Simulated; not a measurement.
Species: Pr XIII. Configuration: [Kr] 4d9 5s2 (not the ground configuration).

Method: scalar-relativistic Kohn-Sham, r2SCAN, spin-polarised, spherical densities, finite nucleus; open shells are filled with parallel spins first (spin-orbit coupling, left out, can overturn this in heavy ions); meta-GGA in the generalised Kohn-Sham scheme; Fermi nuclear charge, rms radius 4.8919 fm; computed with a radial shooting solver on a logarithmic mesh with Libxc functionals.

Energy parts (hartree):
part                       energy
total                  -9194.9473
kinetic                 9768.7289
electron-nucleus      -21913.9282
Hartree                 3158.4396
exchange-correlation    -208.1877

Orbitals (lengths in bohr, moments of r in powers of bohr; <r^-3> diverges for s and p1/2):
| orbital | occ. | eigenvalue (hartree) | <r^4> | <r^2> | <r^-3> | <r> |
|---|---|---|---|---|---|---|
| 1s up | 1 | -1547.529 | 1.648e-06 | 0.0007899 | - | 0.02410 |
| 1s down | 1 | -1547.529 | 1.648e-06 | 0.0007899 | - | 0.02410 |
| 2s up | 1 | -256.7926 | 0.0002700 | 0.01253 | - | 0.1030 |
| 2s down | 1 | -256.7635 | 0.0002700 | 0.01253 | - | 0.1030 |
| 2p up | 3 | -230.5366 | 0.0001985 | 0.01001 | 8483 | 0.09056 |
| 2p down | 3 | -230.5144 | 0.0001985 | 0.01001 | 8484 | 0.09056 |
| 3s up | 1 | -62.27790 | 0.01076 | 0.08431 | - | 0.2716 |
| 3s down | 1 | -62.27221 | 0.01075 | 0.08429 | - | 0.2716 |
| 3p up | 3 | -53.91632 | 0.01125 | 0.08439 | 1724 | 0.2698 |
| 3p down | 3 | -53.90749 | 0.01124 | 0.08436 | 1723 | 0.2698 |
| 3d up | 5 | -42.19982 | 0.009272 | 0.07190 | 234.8 | 0.2471 |
| 3d down | 5 | -42.17941 | 0.009265 | 0.07190 | 234.7 | 0.2471 |
| 4s up | 1 | -18.84645 | 0.2527 | 0.4201 | - | 0.6111 |
| 4s down | 1 | -18.77713 | 0.2531 | 0.4203 | - | 0.6112 |
| 4p up | 3 | -16.03246 | 0.3172 | 0.4658 | 391.1 | 0.6414 |
| 4p down | 3 | -15.96384 | 0.3182 | 0.4663 | 390.8 | 0.6417 |
| 4d up | 5 | -11.97197 | 0.4518 | 0.5408 | 46.45 | 0.6862 |
| 4d down | 4 | -11.90547 | 0.4552 | 0.5423 | 46.39 | 0.6870 |
| 5s up | 1 | -7.83186 | 4.036 | 1.721 | - | 1.244 |
| 5s down | 1 | -7.81373 | 4.076 | 1.730 | - | 1.248 |

The highest occupied level is 5s down at -212.62 eV. Summed over all electrons, <r^2> = 13.44 bohr^2, which gives a Langevin (diamagnetic) susceptibility term of -10.6 x 10^-6 cm^3/mol. The electron density at the nucleus is 4.337e+05 e/bohr^3 (large components only). Spin moment in Bohr magnetons: 1.

Time and hardware: the calculation behind this needed 0.23 s (wall time) on one thread (processor not recorded).
